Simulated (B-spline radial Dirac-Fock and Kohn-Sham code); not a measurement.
X-ray scattering factor of Yb³⁺

System: ytterbium as Yb³⁺, configuration [Xe] 4f11 5d2 (not the ground configuration).

Input file task.json (cfg lists n, l and occupation; rrms is the nuclear radius in fm):

```json
{"items": [{
  "Z": 70,
  "q": 3,
  "cfg": [[1, 0, 2], [2, 0, 2], [2, 1, 6], [3, 0, 2], [3, 1, 6], [3, 2, 10], [4, 0, 2], [4, 1, 6], [4, 2, 10], [4, 3, 11], [5, 0, 2], [5, 1, 6], [5, 2, 2]],
  "A": 174,
  "rrms": 5.3108,
  "do": ["scatter"],
  "s": [0.0, 0.05, 0.1, 0.15, 0.2, 0.25, 0.3, 0.35, 0.4, 0.45, 0.5, 0.6, 0.7, 0.8, 0.9, 1.0, 1.1, 1.2, 1.4, 1.6, 1.8, 2.0, 2.5, 3.0, 3.5, 4.0, 5.0, 6.0],
  "pz": [0, 0.1, 0.2, 0.3, 0.4, 0.5, 0.6, 0.8, 1.0, 1.2, 1.4, 1.6, 1.8, 2.0, 2.5, 3.0, 4.0, 5.0, 7.0, 10.0, 15.0, 20.0, 30.0, 40.0, 60.0, 100.0],
  "hv_scatter": [2000, 5000, 8047.8, 10000, 30000, 50000, 200000, 500000]
}]}
```

Command: `python xray_run.py task.json out`

Calculated with a B-spline atomic structure program, using Dirac-Fock densities. f₀ is the Fourier transform of the spherical electron density, S the Waller-Hartree incoherent function, and s = sin θ/λ.

| s (Å⁻¹) | f₀ | S |
| --- | --- | --- |
| 0 | 67.000 | 0.000 |
| 0.05 | 66.342 | 0.696 |
| 0.1 | 64.492 | 2.507 |
| 0.15 | 61.760 | 4.868 |
| 0.2 | 58.517 | 7.340 |
| 0.25 | 55.087 | 9.740 |
| 0.3 | 51.695 | 12.034 |
| 0.35 | 48.477 | 14.224 |
| 0.4 | 45.490 | 16.304 |
| 0.45 | 42.750 | 18.257 |
| 0.5 | 40.243 | 20.067 |
| 0.6 | 35.827 | 23.271 |
| 0.7 | 32.047 | 26.044 |
| 0.8 | 28.779 | 28.540 |
| 0.9 | 25.964 | 30.844 |
| 1 | 23.574 | 32.990 |
| 1.1 | 21.579 | 35.002 |
| 1.2 | 19.936 | 36.897 |
| 1.4 | 17.480 | 40.354 |
| 1.6 | 15.740 | 43.344 |
| 1.8 | 14.344 | 45.851 |
| 2 | 13.079 | 47.924 |
| 2.5 | 10.150 | 51.769 |
| 3 | 7.809 | 54.502 |
| 3.5 | 6.273 | 56.603 |
| 4 | 5.363 | 58.273 |
| 5 | 4.359 | 60.728 |
| 6 | 3.579 | 62.395 |

f₀ starts at the number of electrons, 67, and has fallen to half at s ≈ 0.66 Å⁻¹. The sum of ⟨r²⟩ over the electrons is 36.29 bohr².
